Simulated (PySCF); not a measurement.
Computed vibrations of Y(CH3)3

Y(CH3)3 (singlet). PySCF 2.14.0, RKS PBE0, Y def2-SVP with ECP28, C def2-SVP, H def2-SVP; non-relativistic Hamiltonian with scalar-relativistic core potentials where named; density fitting; no spin-orbit coupling. Central differences of gradients.

```xyz
13

Y     0.0000    0.0000    0.0000
C     2.3592   -0.0112    0.0000
H     2.7889    0.5127   -0.8785
H     2.7889    0.5127    0.8785
H     2.8092   -1.0234    0.0000
C    -1.1699    2.0487    0.0000
H    -1.8385    2.1589   -0.8785
H    -1.8385    2.1589    0.8785
H    -0.5183    2.9446    0.0000
C    -1.1893   -2.0375    0.0000
H    -0.9504   -2.6716   -0.8785
H    -0.9504   -2.6716    0.8785
H    -2.2909   -1.9212    0.0000
```

Run from Python with OMP_NUM_THREADS=2. Where DIIS fails, smearing, a level shift and second-order steps follow.
It took 2.1 min on 2 threads of AMD EPYC 7R43 64-Core Processor (Zen 3), with other jobs on the host.

Q: What are the harmonic wavenumbers and infrared intensities?

A: Modes are labelled in C3h; negative numbers are unstable modes, those under 60 cm⁻¹ near the noise; a finer grid moves soft modes by up to 10 cm⁻¹.
```tsv
cm⁻¹	km/mol	symmetry
-71	–	a''
-42	–	e''
-42	–	e''
-36	–	a''
106	0.7	e'
106	0.7	e'
324	0.0	e''
324	0.0	e''
332	0.0	a'
335	143.9	a''
405	28.4	e'
405	28.4	e'
432	0.0	a'
502	126.6	e'
502	126.6	e'
1149	27.3	e'
1149	27.3	e'
1151	0.0	a'
1403	3.9	e'
1403	3.9	e'
1404	0.0	a'
1406	4.0	a''
1409	0.0	e''
1409	0.0	e''
2985	10.9	e'
2985	10.9	e'
2987	0.0	a'
3068	0.0	e''
3068	0.0	e''
3069	78.2	a''
3084	0.0	a'
3085	32.0	e'
3085	32.0	e'
```

Q: Is this a minimum?

A: No: 4 unstable; the lowest moves the atoms so:
```
Y    0.00  0.00 -0.09
C    0.00  0.00  0.16
H    0.05 -0.22  0.05
H   -0.05  0.22  0.05
H    0.00  0.00  0.44
C    0.00  0.00  0.16
H    0.17  0.16  0.05
H   -0.17 -0.16  0.05
H    0.00  0.00  0.44
C    0.00  0.00  0.16
H   -0.22  0.07  0.05
H    0.22 -0.07  0.05
H    0.00  0.00  0.44
```
